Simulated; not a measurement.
Reactions of C₃H₁₀AlB, SMILES `B[CH2][Al]([CH3])[CH3]`.

Gas-phase electronic energies from the program, PBE0-D4/def2-TZVP geometries. CBS: MP2 limit from def2 TZ/QZ plus the TZ coupled-cluster correction, frozen cores. This one scheme is used for every species. Functionals use def2-TZVPP. Elements past krypton have def2 core potentials. For Br, Sb, Zr outer-core shells are correlated without core-valence functions, which leaves a few kJ/mol of doubt a bond. Scalar relativity is left out up to krypton. Each species was taken in one conformer, which may not be the lowest. Close contacts that the SMILES don't draw, and that count in the energies: Cl···Al 2.50 Å in `[CH3][Al]([CH3])[CH2]Cl`; Br···B 2.32 Å in `BCBr`.

| reaction | CCSD(T)/CBS(def2) (kcal/mol) |
| --- | --- |
| `B[CH2][Al]([CH3])[CH3]` + `C#[C][Zr]([OH])([OH])[F]` → `C#[C][Zr]([OH])([F])[O]C` + `B[CH2][AlH][CH3]` | ? |
| `B[CH2][Al]([CH3])[CH3]` + `C[SiH2]N` → `BCN[SiH2]C` + `[CH3][AlH][CH3]` | 31.0 |
| `B[CH2][Al]([CH3])[CH3]` + `[OH][Sb]([F])[F]` → `C[O][Sb]([F])[F]` + `B[CH2][AlH][CH3]` | 23.8 |
| `B[CH2][Al]([CH3])[CH3]` + `C=CBCl` → `BBC=C` + `[CH3][Al]([CH3])[CH2]Cl` | 51.4 |
| `B[CH2][Al]([CH3])[CH3]` + `OB(O)S` → `[CH3][Al]([CH3])[S]B(O)O` + `BC` | ? |
| `B[CH2][Al]([CH3])[CH3]` + `BN` → `[CH3][AlH][CH3]` + `BCBN` | 7.4 |
| `B[CH2][Al]([CH3])[CH3]` + `F[SiH2]Cl` → `B[SiH2]F` + `[CH3][Al]([CH3])[CH2]Cl` | 55.8 |
| `B[CH2][Al]([CH3])[CH3]` + NH₃ → `[CH3][Al]([CH3])[NH2]` + `BC` | -13.4 |
| `B[CH2][Al]([CH3])[CH3]` + `BBr` → `[BH2][Al]([CH3])[CH3]` + `BCBr` | ? |
| `B[CH2][Al]([CH3])[CH3]` + H–F → `[CH3][Al]([CH3])[CH2]F` + BH₃ | 41.5 |

(1) Fill in the missing values. (An estimate is asked.)

Largest T1 diagnostic: 0.017, for `C#[C][Zr]([OH])([OH])[F]`.

Answers

(1) The program gave: `B[CH2][Al]([CH3])[CH3]` + `C#[C][Zr]([OH])([OH])[F]` → `C#[C][Zr]([OH])([F])[O]C` + `B[CH2][AlH][CH3]`: +21.9 kcal/mol; `B[CH2][Al]([CH3])[CH3]` + `OB(O)S` → `[CH3][Al]([CH3])[S]B(O)O` + `BC`: -19.4 kcal/mol; `B[CH2][Al]([CH3])[CH3]` + `BBr` → `[BH2][Al]([CH3])[CH3]` + `BCBr`: +49.6 kcal/mol.

Wall-clock times of runs on species here (2 to 15 atoms): PBE0-D4/def2-TZVPP single point (27 runs), 0.15 to 6 s each on 2 to 4 threads, plus one NVIDIA H100 GPU for 2 of the runs; PBE0-D4/def2-TZVP vibrational analysis (23 runs), 1.2 s to 2.9 min each on 2 to 4 threads, plus one NVIDIA H100 GPU for one of the runs. They ran on various AMD EPYC, Arm Neoverse and Intel Xeon processors (where recorded). Some hosts and some GPUs were shared, so the times are rough. The program was a development build.
